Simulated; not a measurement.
Eight cases of atomisation energy with Al to Br (electronic energies, kJ/mol), geometries: B3LYP-D3(BJ)/def2-TZVP. Functionals by the program in def2-TZVPD; columns hold the difference against the high level (AFQMC by cisd_afqmc): A = CCSD(T)/CBS(cc-pV(T+d)Z,cc-pV(Q+d)Z) + [CCSDT(Q) - CCSD(T)]/cc-pV(D+d)Z + core + X2C; B = CCSD(T)/CBS(cc-pVTZ,cc-pVQZ) + [CCSDT(Q) - CCSD(T)]/cc-pVDZ; C = CCSD(T)/CBS(def2-TZVPP,def2-QZVPP) + [CCSDT(Q) - CCSD(T)]/def2-SVP; D = CCSD(T)/CBS(def2-TZVPP,def2-QZVPP) + [CCSDT(Q) - CCSD(T)]/def2-TZVPP; E = CCSD(T)/CBS(def2-TZVPP,def2-QZVPP) + [CCSDT(Q) - CCSD(T)]/def2-TZVPP + [CCSDTQ - CCSDT(Q)]/def2-SVP. The cases were drawn at random from those of this class that have a high level and all functionals, leaving out states under which another spin lies or may lie. Left out are anions, K, Ca, elements past Kr, ionisation of Li, Na and Mg, pi-pi* triplets of linear molecules and other triplets made from a closed-shell parent. Runs that doubt their state, and full CI more than 15 mEh from coupled cluster, are set aside; a case stays where another high level and all functionals remain. AFQMC serves as high level only in triple zeta or larger, with a steady walk, a bar under 0.8 kcal/mol and agreement with other high levels or trials where they ran; where none ran, an unstable determinant or (outside 3d species) a high T1 diagnostic also bars it, so strongly correlated cases are thinned. No case was kept or dropped by the size of a functional's miss. Each difference is the functional minus the high level; affinities count positive where energy is released, gaps as the second state minus the first. Radicals and triplets start from unrestricted determinants; spin-orbit coupling is neglected. Correlated methods leave the cores frozen (noble-gas shells, and filled d and f shells in the p block). Rows without X2C or -DK are non-relativistic. CBS(X,Y): correlation extrapolated as X^-3, Hartree-Fock from the larger set. A bracket is a step between two methods taken in the basis named. The functionals are non-relativistic, so their misses hold any scalar relativity. 'core' is core correlation in cc-pwCVTZ (1s frozen past Ne), 'X2C' scalar relativity in cc-pVTZ-DK, both at CCSD(T). Where a partner has so few electrons that a lower coupled-cluster level is exact, that level stands in. Spin-orbit terms, left out, reach several kcal/mol for Br and I, and more for heavier atoms. The UHF reference of C2H5Ge ([H]/[C]=[CH]\[GeH3], doublet) is spin-contaminated (<S^2> up to 0.17 over the pure value in the sets run).

| case | level | value | PBE | wB97M-V | B3LYP |
|---|---|---|---|---|---|
| CH5AlO (SMILES C[O][AlH2]) | A | 2709.6 | -10.0 | -6.4 | -27.3 |
| C2H5Ge (SMILES [C](/[H])=[CH]/[GeH3], doublet) | B | 2621.1 | 36.6 | -3.7 | -11.6 |
| BHSeCl (SMILES ClB[Se], doublet) | C | 1182.9 | 49.4 | 16.6 | -3.2 |
| SiH3Br (bromosilane, SMILES [SiH3]Br) | E | 1365.3 | -36.4 | -9.4 | -25.9 |
| CH5OSi (SMILES [O]C[SiH3], doublet) | A | 2575.1 | 30.5 | 6.0 | -6.0 |
| CH5OSi (SMILES C[SiH]O, doublet) | A | 2809.1 | 6.7 | -12.3 | -30.8 |
| GeN2H5 (SMILES [NH2][GeH][NH2], doublet) | B | 2418.1 | 40.1 | 0.5 | -6.2 |
| GeClF (SMILES [F][Ge][Cl]) | D | 946.2 | 29.7 | -3.2 | -21.7 |

Over these rows, PBE: mean +18.3, mean absolute 29.9, median absolute 33.4, largest +49.4; wB97M-V: mean -1.5, mean absolute 7.3, median absolute 6.2, largest +16.6; B3LYP: mean -16.6, mean absolute 16.6, median absolute 16.6, largest -30.8 kJ/mol. PBE lies above in 6 and below in 2 of the eight.
